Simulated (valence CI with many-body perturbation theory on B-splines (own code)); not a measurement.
E1 line list for Ra56+

Calculated by relativistic CI+MBPT: four valence electrons over a frozen Dirac-Fock core [Ar] 3d10, radial functions for each j: 11 s, 11 p, 9 d, 7 f, 5 g, 2 h, 1 i, with the one-electron correlation potential Σ1 (screened to all orders), the two-electron term Σ2, the three-electron term Σ3, Breit, model QED; selected single and double excitations, second order for the rest (own B-spline code, finite nucleus).

No measured spectrum was set against this ion. As an estimate, large intervals hold to a few tenths of a per cent, small ones and those within an open d or f shell to about a per cent.

Lines 151 to 200 of 257 in falling wavelength, among levels below 67.597 Ry, chosen from the strongest by gf and those to the six lowest levels. Wavelengths and rates use the calculated energies. Electric multipoles are in the length gauge, E1 and E2 with the static RPA response of the core. Weak lines are less certain than strong ones. Lines between different terms over intervals too small for the method are left out, as are lines whose strength nearly cancels. The highest levels of a list are the least certain.

Levels are named by their leading jj configuration (3d3/2^4 stands for four electrons in 3d with j = 3/2), which in mixed levels can hold well under half, so a name can repeat and another be missing. Letters in brackets count levels of one name in rising energy.

```
λ vac (Å)                           Upper                   Lower   A (s⁻¹)  S (a.u.) with core polarisation  S without
    31.90  (4s 4p1/2 4p3/2 4d5/2) J=1 [b]  (4s^2 4p1/2 4d5/2) J=2  7.11e+11                         3.42e-02   3.59e-02
    31.82           (4p1/2^2 4p3/2^2) J=0  (4s 4p1/2^2 4p3/2) J=1  2.05e+12                         3.27e-02   3.43e-02
    31.67  (4s 4p1/2 4p3/2 4d3/2) J=0 [b]  (4s^2 4p1/2 4d3/2) J=1  1.81e+12                         2.83e-02   2.98e-02
    31.67      (4s 4p1/2 4p3/2^2) J=1 [a]  (4s^2 4p1/2 4p3/2) J=2  1.16e+11                         5.46e-03   5.74e-03
    31.65  (4s 4p1/2 4p3/2 4d3/2) J=2 [d]  (4s^2 4p1/2 4d3/2) J=1  2.82e+12                         2.21e-01   2.32e-01
    31.64                (4s 4p3/2^3) J=1      (4s^2 4p3/2^2) J=0  1.59e+12                         7.45e-02   7.83e-02
    31.63  (4s 4p1/2 4p3/2 4d3/2) J=3 [b]  (4s^2 4p1/2 4d3/2) J=2  3.55e+11                         3.88e-02   4.07e-02
    31.62          (4s 4p1/2^2 4p3/2) J=1      (4s^2 4p1/2^2) J=0  1.45e+12                         6.77e-02   7.11e-02
    31.56  (4s 4p1/2 4p3/2 4d3/2) J=1 [b]  (4s^2 4p1/2 4d3/2) J=2  7.78e+11                         3.62e-02   3.81e-02
    31.52      (4s 4p1/2 4p3/2^2) J=2 [b]  (4s^2 4p1/2 4p3/2) J=2  2.63e+12                         2.03e-01   2.14e-01
    31.49  (4s 4p1/2 4p3/2 4d3/2) J=2 [c]  (4s^2 4p1/2 4d3/2) J=2  2.05e+11                         1.58e-02   1.66e-02
    31.37      (4s 4p1/2 4p3/2^2) J=1 [b]  (4s^2 4p1/2 4p3/2) J=2  2.33e+12                         1.07e-01   1.12e-01
    31.32  (4s 4p1/2 4p3/2 4d3/2) J=1 [c]  (4s^2 4p1/2 4d3/2) J=2  1.98e+12                         9.01e-02   9.48e-02
    31.29  (4s 4p1/2 4p3/2 4d5/2) J=1 [c]  (4s^2 4p1/2 4d5/2) J=2  8.79e+11                         3.99e-02   4.19e-02
    31.26  (4s 4p1/2 4p3/2 4d5/2) J=2 [c]  (4s^2 4p1/2 4d5/2) J=3  1.58e+12                         1.19e-01   1.25e-01
    31.25  (4s 4p1/2 4p3/2 4d3/2) J=3 [c]  (4s^2 4p1/2 4d3/2) J=2  2.62e+12                         2.76e-01   2.90e-01
    31.23      (4s 4p1/2 4p3/2^2) J=1 [a]  (4s^2 4p1/2 4p3/2) J=1  1.76e+12                         7.94e-02   8.35e-02
    31.16  (4s 4p1/2 4p3/2 4d5/2) J=2 [c]  (4s^2 4p1/2 4d5/2) J=2  1.64e+11                         1.22e-02   1.28e-02
    31.16           (4p1/2^2 4p3/2^2) J=2  (4s 4p1/2^2 4p3/2) J=2  9.22e+11                         6.88e-02   7.23e-02
    31.13  (4s 4p1/2 4p3/2 4d5/2) J=3 [d]  (4s^2 4p1/2 4d5/2) J=3  1.63e+12                         1.70e-01   1.78e-01
    31.09      (4s 4p1/2 4p3/2^2) J=2 [b]  (4s^2 4p1/2 4p3/2) J=1  2.34e+10                         1.73e-03   1.82e-03
    30.94      (4s 4p1/2 4p3/2^2) J=1 [b]  (4s^2 4p1/2 4p3/2) J=1  1.10e+12                         4.84e-02   5.10e-02
    30.92  (4s 4p1/2 4p3/2 4d5/2) J=2 [d]  (4s^2 4p1/2 4d5/2) J=3  6.20e+11                         4.52e-02   4.76e-02
    30.83  (4s 4p1/2 4p3/2 4d5/2) J=2 [d]  (4s^2 4p1/2 4d5/2) J=2  1.32e+12                         9.54e-02   1.00e-01
    30.72                (4s 4p3/2^3) J=1      (4s^2 4p3/2^2) J=2  3.52e+12                         1.51e-01   1.59e-01
    30.15  (4s 4p1/2 4p3/2 4d3/2) J=1 [d]  (4s^2 4p1/2 4d3/2) J=2  9.21e+10                         3.74e-03   3.93e-03
    29.99  (4s 4p1/2 4p3/2 4d3/2) J=0 [a]  (4s 4p1/2^2 4p3/2) J=1  1.54e+11                         2.05e-03   2.15e-03
    29.97  (4s 4p1/2 4p3/2 4d3/2) J=1 [a]  (4s 4p1/2^2 4p3/2) J=1  1.47e+07                         5.88e-07   6.30e-07
    29.93  (4s 4p1/2 4p3/2 4d3/2) J=2 [a]  (4s 4p1/2^2 4p3/2) J=1  1.04e+11                         6.85e-03   7.20e-03
    29.80  (4s 4p1/2 4p3/2 4d3/2) J=2 [d]  (4s^2 4p1/2 4d3/2) J=2  5.26e+11                         3.44e-02   3.62e-02
    29.08  (4s 4p1/2 4p3/2 4d5/2) J=2 [a]  (4s^2 4p1/2 4d3/2) J=2  5.51e+09                         3.34e-04   3.52e-04
    28.68  (4s 4p1/2 4p3/2 4d3/2) J=1 [a]  (4s 4p1/2^2 4p3/2) J=2  4.07e+10                         1.42e-03   1.50e-03
    28.64  (4s 4p1/2 4p3/2 4d3/2) J=2 [a]  (4s 4p1/2^2 4p3/2) J=2  2.60e+11                         1.50e-02   1.58e-02
    28.59  (4s 4p1/2 4p3/2 4d5/2) J=3 [a]  (4s^2 4p1/2 4d3/2) J=2  3.10e+08                         2.50e-05   2.64e-05
    28.40  (4s 4p1/2 4p3/2 4d3/2) J=3 [a]  (4s 4p1/2^2 4p3/2) J=2  6.14e+10                         4.86e-03   5.11e-03
    28.33  (4s 4p1/2 4p3/2 4d3/2) J=2 [b]  (4s 4p1/2^2 4p3/2) J=1  8.13e+10                         4.56e-03   4.80e-03
    28.23  (4s 4p1/2 4p3/2 4d5/2) J=3 [b]  (4s^2 4p1/2 4d3/2) J=2  1.67e+09                         1.30e-04   1.36e-04
    28.19  (4s 4p1/2 4p3/2 4d5/2) J=1 [a]  (4s^2 4p1/2 4d3/2) J=2  2.83e+10                         9.38e-04   9.86e-04
    28.00  (4s 4p1/2 4p3/2 4d3/2) J=1 [b]  (4s 4p1/2^2 4p3/2) J=1  1.35e+11                         4.39e-03   4.62e-03
    28.00  (4s 4p1/2 4p3/2 4d5/2) J=2 [b]  (4s^2 4p1/2 4d3/2) J=2  6.06e+09                         3.28e-04   3.45e-04
    27.94  (4s 4p1/2 4p3/2 4d3/2) J=2 [c]  (4s 4p1/2^2 4p3/2) J=1  1.70e+10                         9.14e-04   9.61e-04
    27.81  (4s 4p1/2 4p3/2 4d3/2) J=1 [c]  (4s 4p1/2^2 4p3/2) J=1  3.77e+10                         1.20e-03   1.26e-03
    27.64  (4s 4p1/2 4p3/2 4d5/2) J=3 [c]  (4s^2 4p1/2 4d3/2) J=2  5.01e+08                         3.65e-05   3.85e-05
    27.53              (4s^2 4d3/2^2) J=2  (4s^2 4p1/2 4d3/2) J=1  4.81e+12                         2.48e-01   2.61e-01
    27.45  (4s 4p1/2 4p3/2 4d5/2) J=1 [b]  (4s^2 4p1/2 4d3/2) J=2  3.22e+09                         9.86e-05   1.03e-04
    27.17  (4s 4p1/2 4p3/2 4d3/2) J=2 [b]  (4s 4p1/2^2 4p3/2) J=2  5.50e+11                         2.72e-02   2.87e-02
    27.11          (4s^2 4p3/2 4d3/2) J=2  (4s^2 4p1/2 4p3/2) J=2  2.97e+12                         1.46e-01   1.54e-01
    26.99  (4s 4p1/2 4p3/2 4d5/2) J=1 [c]  (4s^2 4p1/2 4d3/2) J=2  3.35e+09                         9.75e-05   1.02e-04
    26.98          (4s^2 4p3/2 4d3/2) J=3  (4s^2 4p1/2 4p3/2) J=2  3.58e+12                         2.43e-01   2.56e-01
    26.97          (4s^2 4p3/2 4d3/2) J=1  (4s^2 4p1/2 4p3/2) J=2  5.56e+11                         1.62e-02   1.70e-02
```

The run behind this needed 6.2 min of wall time on one thread of Intel Xeon Platinum 8259CL (Skylake/Cascade Lake). The host was shared with other jobs.
